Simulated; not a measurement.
Sg I, configuration [Rn] 5f14 6d4 7s2.

Method: Dirac Kohn-Sham, LDA (Slater exchange, Perdew-Wang correlation), spin-unpolarised, spherical densities, finite nucleus; open shells are shared between the two j in proportion to 2j + 1; Fermi nuclear charge, rms radius 5.97 fm; computed with a radial shooting solver on a logarithmic mesh with Libxc functionals.

Energy parts (eV):
total: -1108212.55
kinetic: 1494059.45
electron-nucleus: -2988618.53
Hartree: 402922.31
exchange-correlation: -16575.79

Orbitals (lengths in bohr, moments of r in powers of bohr; <r^-3> diverges for s and p1/2; r(90%) holds 90 % of the orbital's charge):
orbital  occ.  eigenvalue (eV)  r(90%)      <r^2>  <r^-3>      <r>
1s1/2       2        -164999.4  0.0206  0.0001707       -  0.01089
2s1/2       2        -32649.96  0.0718   0.002449       -  0.04473
2p1/2       2        -31728.62  0.0611   0.001614       -  0.03524
2p3/2       4        -23766.44  0.0775   0.002764   59860  0.04758
3s1/2       2        -8602.289   0.175    0.01603       -   0.1177
3p1/2       2        -8159.774   0.167    0.01411       -   0.1093
3p3/2       4        -6259.319   0.197    0.02009   15830   0.1313
3d3/2       4        -5561.895   0.175    0.01479    2859   0.1122
3d5/2       6        -5215.131   0.183    0.01634    1995   0.1184
4s1/2       2        -2371.046   0.363    0.07247       -   0.2530
4p1/2       2        -2159.177   0.361    0.07078       -   0.2489
4p3/2       4        -1629.777   0.418    0.09558    4509   0.2900
4d3/2       4        -1296.762   0.417    0.09172   788.3   0.2822
4d5/2       6        -1206.500   0.432    0.09900   531.6   0.2935
4f5/2       6        -767.6382   0.419    0.08681   141.7   0.2738
4f7/2       8        -741.7290   0.426    0.09007   129.7   0.2792
5s1/2       2        -574.9462   0.713     0.2871       -   0.5063
5p1/2       2        -483.4551   0.735     0.3013       -   0.5176
5p3/2       4        -338.2654   0.854     0.4068    1227   0.6018
5d3/2       4        -204.5464   0.936     0.4750   188.7   0.6468
5d5/2       6        -183.4622   0.976     0.5158   124.3   0.6741
6s1/2       2         -90.0841    1.54      1.312       -    1.084
6p1/2       2         -60.4057    1.70      1.570       -    1.182
6p3/2       4         -35.2490    2.09      2.358   195.3    1.447
5f5/2       6         -31.3571    1.32     0.8651   21.20   0.8536
5f7/2       8         -27.6484    1.36     0.9179   18.87   0.8781
7s1/2       2          -7.0564    4.41      10.16       -    2.992
6d3/2     1.6          -4.8065    3.51      5.926   13.47    2.225
6d5/2     2.4          -3.4102    3.93      7.317   7.738    2.458
7p1/2       0          -2.4286    6.08      18.48       -    3.990
7p3/2       0          -1.0371    8.20      33.28   9.641    5.328

The highest occupied level is 6d5/2 at -3.410 eV. Summed over all electrons, <r^2> = 86.08 bohr^2, which gives a Langevin (diamagnetic) susceptibility term of -68.2 x 10^-6 cm^3/mol.

Run time: the calculation behind this took 0.18 s of wall time on one thread (processor not recorded).
